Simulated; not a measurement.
CaCl, charge -1, singlet, geometry from GFN2-xTB of the parent state (such geometries of metal compounds can be far from the true shape) (a state made from the parent by changing its charge) (a gas-phase anion, which may not be bound at this level).

Here is a job for the program.
Input:
```yaml
crystal:
  periodic: [false, false, false]
  atoms:
    - {symbol: Ca, position_ang: [-0.00000000, -0.00000000, -1.08674836]}
    - {symbol: Cl, position_ang: [0.00000000, 0.00000000, 1.27852748]}
basis:
  gaussian:
    orbitals: def2-SV_P_.json
hamiltonian:
  xc: {name: SVWN5}
total_charge: -1
```
The basis file holds def2-SV(P) in the JSON format of the Basis Set Exchange.

### Question
Estimate the total energy that SVWN5/def2-SV(P) returns for this input.

### Answer
-1134.332407 Ha

### Question
What number of basis functions does SVWN5/def2-SV(P) give?

### Answer
42

A gas-phase anion may not be bound at this level; its values then depend on the basis.
